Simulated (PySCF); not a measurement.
## Finite-field polarisability of Pd²⁺ (palladium, charge +2)

[Kr] 4d8, high-spin 3F determinant. Computed with PySCF 2.14 in aug-cc-pVDZ-PP with ECP28MDF (5s5p4d2f, 54 functions), with scalar relativity through the core potential. Frozen: 4s2 4p6. Energy changes in a uniform field (μhartree):

```tsv
axis	F (au)	HF	MP2	CCSD	CCSD(T)
x	0.0059	-99.531	-103.630	-103.394	-104.007
x	0.0118	-398.172	-414.579	-413.633	-416.090
y	0.0059	-99.531	-103.630	-103.394	-104.007
y	0.0118	-398.172	-414.579	-413.633	-416.090
z	0.0059	-99.531	-103.630	-103.394	-104.007
z	0.0118	-398.172	-414.579	-413.633	-416.090
```

Task: Derive α along x at CCSD(T) from the two fields.

Result: With ΔE = −αF²/2 − γF⁴/24, α = −(16 ΔE(F) − ΔE(2F))/(6F²) = 5.975 bohr³.

Task: And the mean polarisability at each level?

Result: HF 5.718, MP2 5.954, CCSD 5.940, CCSD(T) 5.975 bohr³.

A double-zeta set is small for polarisabilities.
